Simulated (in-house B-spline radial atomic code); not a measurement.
Fr⁷⁺. Computed with a B-spline radial atomic code. Model: all-electron spherical atom, spin shells full or empty, radial basis limit, no spin-orbit coupling, Breit or QED, empty-state partial waves extrapolated as (l+1/2)^-4, RPA, G0W0 and static COHSEX of the highest shell as one setting changes (uncorrelated shells keep exact exchange).

Without the two-electron picture change, core correlation of heavy ions comes too large.

Given: element Fr; charge 7; filled core Xe; hamiltonian one-electron scalar X2C; mean-field start LDA VWN5; highest l of empty states 9; nuclear rms radius 5.6951 fm; highest mean-field shell 6s.

Shell: 4f 7 7, 5d 5 5, 6s 1 1 (electrons up and down).

```csv
lowest nl shells left uncorrelated,RPA correlation energy (hartree),G0W0 level (eV),G0W0 minus most complete (meV),COHSEX level (eV),removal by RPA minus most complete (meV)
0,-7.4074,-109.08,0,-111.42,0
1,-7.1417,-109.08,0.3,-111.42,-0.2
2,-6.9209,-109.08,-1.6,-111.43,1.8
3,-6.284,-109.08,0.5,-111.42,0.4
4,-6.0808,-109.09,-7.3,-111.44,8.2
5,?,?,?,?,?
6,-4.3889,-109.07,13.7,-111.41,-6.4
7,?,?,?,?,?
8,-3.6263,-109.1,-24.6,-111.5,25.5
9,-2.6494,-109.05,27.8,-111.42,-36.5
10,-1.2508,-108.84,244,-111.1,-197
11,-1.1176,-108.9,183.5,-111.22,-140.1
12,-0.71286,-108.8,278.6,-111.08,-268.1
13,-0.060046,-107.43,1647.8,-108.96,-1895
```

What follows for lowest nl shells left uncorrelated = 5?

RPA correlation energy -5.4477 hartree; G0W0 level -109.08 eV; G0W0 minus most complete -4.7 meV; COHSEX level -111.44 eV; removal by RPA minus most complete 6.5 meV.

What follows for lowest nl shells left uncorrelated = 7?

RPA correlation energy -4.2001 hartree; G0W0 level -109.1 eV; G0W0 minus most complete -24.4 meV; COHSEX level -111.49 eV; removal by RPA minus most complete 29.4 meV.

Run times: 14 timed runs behind this took 2.1 to 14 s of wall time each (median 8.1 s), on one thread of Arm Neoverse V1. The hosts were shared with other jobs.
